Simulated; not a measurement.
Np IV, configuration [Hg] 5f(5/2: 5, 7/2: 0) 6p(1/2: 2, 3/2: 3) (not the ground configuration).

Method: Dirac Kohn-Sham, BLYP, spin-unpolarised, spherical densities, finite nucleus; Fermi nuclear charge, rms radius 5.7436 fm; computed with a radial shooting solver on a logarithmic mesh with Libxc functionals.

Energy parts (hartree):
total: -28859.3895
kinetic: 35497.7958
electron-nucleus: -74546.8537
Hartree: 10678.6103
exchange-correlation: -488.9418

Orbitals (lengths in bohr, moments of r in powers of bohr):
orbital  occ.  eigenvalue (hartree)       <r^4>   <1/r>      <r>
1s1/2       2             -4364.547   1.853e-07   124.8  0.01344
2s1/2       2             -819.1878  0.00002500   31.65  0.05561
2p1/2       2             -791.1492  0.00001422   31.64  0.04494
2p3/2       4             -642.6934  0.00002734   23.08  0.05530
3s1/2       2             -208.0833   0.0008884   11.51   0.1448
3p1/2       2             -195.1229   0.0007505   11.42   0.1359
3p3/2       4             -160.8225    0.001208   9.159   0.1545
3d3/2       4             -140.0341   0.0007625   9.063   0.1332
3d5/2       6             -133.1132   0.0008733   8.611   0.1387
4s1/2       2             -53.91541     0.01794   4.934   0.3146
4p1/2       2             -48.01695     0.01819   4.828   0.3126
4p3/2       4             -39.02562     0.02801   4.049   0.3494
4d3/2       4             -29.56387     0.02923   3.870   0.3456
4d5/2       6             -27.91514     0.03291   3.711   0.3566
4f5/2       6             -15.47166     0.03451   3.449   0.3449
4f7/2       8             -15.03805     0.03656   3.389   0.3503
5s1/2       2             -12.62406      0.3210   2.196   0.6540
5p1/2       2             -10.30926      0.3840   2.085   0.6794
5p3/2       4              -8.15474      0.5989   1.795   0.7591
5d3/2       4              -4.75349       1.017   1.570   0.8492
5d5/2       6              -4.43456       1.163   1.510   0.8777
6s1/2       2              -2.60885       7.755  0.9222    1.445
6p1/2       2              -1.93827       12.34  0.8187    1.608
6p3/2       3              -1.58541       20.78  0.7022    1.833
5f5/2       5              -0.93944       11.23  0.9661    1.380
5f7/2       0              -0.90480       12.63  0.9404    1.418

The highest occupied level is 5f5/2 at -25.563 eV. The density falls to 0.001 e/bohr^3 at r = 3.61 bohr.

Time and hardware: the calculation behind this needed 0.22 s of wall time on one thread (processor not recorded).
